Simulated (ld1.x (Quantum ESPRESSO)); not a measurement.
**Building the ultrasoft potential for dysprosium (PBE, scalar-relativistic).**

Input for ld1.x (Quantum ESPRESSO) 7.5:

```
&input
   title='Dy', zed=66., rel=1, dft='PBE', iswitch=3,
   config='[Xe] 4f10 5d0 6s1 6p0',
   nld=4, rlderiv=3.10, eminld=-6.0, emaxld=5.0, deld=0.02
 /
 &inputp
   pseudotype=3, tm=.true., lloc=-2, rcloc=2.60,
   nlcc=.false.,
   which_augfun='PSQ', rmatch_augfun_nc=.true.,
   file_pseudopw='Dy.UPF', file_wfcaegen='ae.wfc', file_wfcncgen='nc.wfc', file_beta='beta', file_chi='chi', file_wfcusgen='us.wfc'
 /
8
5S  1  0   2.00   0.00  1.65  2.10  0.0
6S  2  0   1.00   0.00  1.65  2.10  0.0
5P  2  1   6.00   0.00  2.40  2.65  0.0
6P  3  1   0.00   0.00  2.40  2.65  0.0
5D  3  2   0.00   0.00  2.10  2.85  0.0
5D  3  2   0.00   0.25  2.10  2.85  0.0
4F  4  3  10.00   0.00  0.80  1.05  0.0
4F  4  3   0.00  -0.15  0.80  1.05  0.0
 &test
   configts(1)='4f10 5s2 5p6 5d0 6s1 6p0'
 /
```

Command:

```bash
ld1.x < Dy.in > Dy.out
```

The program printed (shortened: banner, matrices, multipoles, cross overlaps and the repeated all-electron block are left out):

```
Program LD1 v.7.5
     --------------------------- All-electron run ----------------------------

     Dy
     scalar relativistic calculation

     atomic number is 66.00
     dft =PBE   lsd =0 sic =0 latt =0  beta=0.20 tr2=1.0E-14
     Exchange-correlation= PBE
                           (   1   4   3   4   0   0   0)
     mesh =1265 r(mesh) = 100.51885 a.u. xmin = -7.00 dx = 0.01250
     1 Ry =  13.60569312 eV, c = 137.03599908

     n l     nl                  e(Ry)          e(Ha)          e(eV)
     1 0     1S 1( 2.00)     -3944.6221     -1972.3110    -53669.3178
     2 0     2S 1( 2.00)      -657.2599      -328.6299     -8942.4762
     2 1     2P 1( 6.00)      -583.1823      -291.5911     -7934.5991
     3 0     3S 1( 2.00)      -146.6640       -73.3320     -1995.4656
     3 1     3P 1( 6.00)      -123.9275       -61.9637     -1686.1193
     4 0     4S 1( 2.00)       -29.3860       -14.6930      -399.8174
     4 1     4P 1( 6.00)       -21.9032       -10.9516      -298.0087
     3 2     3D 1(10.00)       -94.7117       -47.3559     -1288.6184
     5 0     5S 1( 2.00)        -4.0729        -2.0365       -55.4153
     5 1     5P 1( 6.00)        -2.3395        -1.1697       -31.8301
     4 2     4D 1(10.00)       -11.7180        -5.8590      -159.4311
     4 3     4F 1(10.00)        -0.7011        -0.3505        -9.5387
     5 2     5D 1( 0.00)        -0.5045        -0.2522        -6.8635
     6 0     6S 1( 1.00)        -0.6501        -0.3250        -8.8448
     6 1     6P 1( 0.00)        -0.3988        -0.1994        -5.4261

     final scf error:  8.4E-15 reached in  30 iterations

     Etot =  -24314.060091 Ry,  -12157.030046 Ha, -330809.640177 eV

     Ekin =   26234.314907 Ry,   13117.157454 Ha,  356936.037917 eV
     Encl =  -59474.229770 Ry,  -29737.114885 Ha, -809188.118971 eV
     Eh   =    9451.568615 Ry,    4725.784308 Ha,  128595.142110 eV
     Exc  =    -525.713844 Ry,    -262.856922 Ha,   -7152.701234 eV

     normalization and overlap integrals

     s(1S/1S) =  1.000000  <r> =   0.0211  <r2> =    0.0006  r(max) =   0.0134
     s(2S/2S) =  1.000000  <r> =   0.0898  <r2> =    0.0095  r(max) =   0.0760
     s(2P/2P) =  1.000000  <r> =   0.0795  <r2> =    0.0077  r(max) =   0.0614
     s(3S/3S) =  1.000000  <r> =   0.2345  <r2> =    0.0628  r(max) =   0.2145
     s(3P/3P) =  1.000000  <r> =   0.2334  <r2> =    0.0631  r(max) =   0.2118
     s(4S/4S) =  1.000000  <r> =   0.5299  <r2> =    0.3170  r(max) =   0.4955
     s(4P/4P) =  1.000000  <r> =   0.5616  <r2> =    0.3589  r(max) =   0.5145
     s(3D/3D) =  1.000000  <r> =   0.2121  <r2> =    0.0528  r(max) =   0.1734
     s(5S/5S) =  1.000000  <r> =   1.3010  <r2> =    1.9070  r(max) =   1.1593
     s(5P/5P) =  1.000000  <r> =   1.5428  <r2> =    2.7120  r(max) =   1.3302
     s(4D/4D) =  1.000000  <r> =   0.6098  <r2> =    0.4318  r(max) =   0.5341
     s(4F/4F) =  1.000000  <r> =   0.8748  <r2> =    1.0578  r(max) =   0.5408
     s(5D/5D) =  1.000000  <r> =   2.7987  <r2> =    9.4978  r(max) =   2.0094
     s(6S/6S) =  1.000000  <r> =   3.7169  <r2> =   15.5613  r(max) =   3.2312
     s(6P/6P) =  1.000000  <r> =   4.8297  <r2> =   26.2740  r(max) =   4.2011

     ------------------------ End of All-electron run ------------------------

     --------------------- Generating US pseudopotential ---------------------

      Generating local potential from pseudized AE potential:
      Matching radius rcloc =   2.6000
      Enforcing V''(0)=0 (lloc=-2)

      Local pseudo, rcloc= 2.613 Estimated cut-off energy=     4.69 Ry
      Wfc-us  5S rcutus= 2.086  Estimated cut-off energy=    12.64 Ry
      Wfc-us  6S rcutus= 2.086  Estimated cut-off energy=    25.49 Ry
      Wfc-us  5P rcutus= 2.679  Estimated cut-off energy=    12.06 Ry
      Wfc-us  6P rcutus= 2.679  Estimated cut-off energy=    22.68 Ry
      Wfc-us  5D rcutus= 2.816  Estimated cut-off energy=    14.36 Ry
      Wfc-us  5D rcutus= 2.816  Estimated cut-off energy=    19.46 Ry
      Wfc-us  4F rcutus= 1.062  Estimated cut-off energy=   139.43 Ry
      Wfc-us  4F rcutus= 1.062  Estimated cut-off energy=   143.33 Ry

     Q pseudized with Bessel functions
     Expected ecutrho=     865.3760 due to l1=  3   l2=  3

     ------------------- End of pseudopotential generation -------------------

     Computing logarithmic derivative in   3.09292
     Message from routine run_pseudo:
     Warning: convergence not achieved
     Computing logarithmic derivative in   3.09292
     Computing the partial wave expansion
     R is outside the sphere for l=    0 j= 0.00
     R is outside the sphere for l=    0 j= 0.00
     R is outside the sphere for l=    1 j= 0.00
     R is outside the sphere for l=    1 j= 0.00
     R is outside the sphere for l=    2 j= 0.00
     R is outside the sphere for l=    2 j= 0.00
     R is outside the sphere for l=    3 j= 0.00
     R is outside the sphere for l=    3 j= 0.00

     ---------------------- Testing the pseudopotential ----------------------

     Dy
     scalar relativistic calculation

     atomic number is 66.00   valence charge is 20.00
     dft =PBE   lsd =0 sic =0 latt =0  beta=0.20 tr2=1.0E-14
     mesh =1265 r(mesh) = 100.51885 xmin = -7.00 dx = 0.01250

     n l     nl             e AE (Ry)        e PS (Ry)    De AE-PS (Ry)
     4 3     4F   1(10.00)       -0.70108       -0.70106       -0.00003
     1 0     5S   1( 2.00)       -4.07295       -4.07293       -0.00002
     2 1     5P   1( 6.00)       -2.33947       -2.33945       -0.00002
     3 2     5D   1( 0.00)       -0.50446       -0.50445       -0.00001
     2 0     6S   1( 1.00)       -0.65008       -0.65007       -0.00001
     3 1     6P   1( 0.00)       -0.39881       -0.39881       -0.00000

     eps = 3.4E-11  iter =201

     Etot =  -24314.060091 Ry,  -12157.030046 Ha, -330809.640177 eV
     Etotps =  -279.145505 Ry,    -139.572752 Ha,   -3797.968074 eV

     Ekin =     134.501661 Ry,      67.250830 Ha,    1829.988320 eV
     Encl =    -535.047500 Ry,    -267.523750 Ha,   -7279.692087 eV
     Ehrt =     257.738511 Ry,     128.869256 Ha,    3506.711087 eV
     Ecxc =     -27.746324 Ry,     -13.873162 Ha,    -377.507968 eV
     Epseu=    -108.591853 Ry,     -54.295926 Ha,   -1477.467426 eV

     ---------------------- End of pseudopotential test ----------------------
```

Generation and configuration tests took about 3.6 s on one core of a shared server CPU.
